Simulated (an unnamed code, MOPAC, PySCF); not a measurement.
The scaffold ethynyl-X carries different groups X. All species are isolated molecules in the gas phase. One relaxed conformer stands for each flexible species; it need not be the lowest. Strings in code marks are SMILES.

Quantity: electronic energy of isomers of C3H4O relative to `C#CCO`, in eV. Semi-empirical values (MOPAC) are differences of heats of formation.

Level 1: frozen-core MP2/cc-pVTZ // B3LYP-D3(BJ)/def2-TZVP (unnamed code)
Level 2: B3LYP/3-21G // B3LYP-D3(BJ)/def2-TZVP (PySCF)
Level 3: PBE/6-31G* // B3LYP-D3(BJ)/def2-TZVP (PySCF)
Level 4: PM3 // B3LYP-D3(BJ)/def2-TZVP (MOPAC)

```csv
species,level 1,level 2,level 3,level 4
`C#COC`,0.64,0.027,0.293,0.82
```
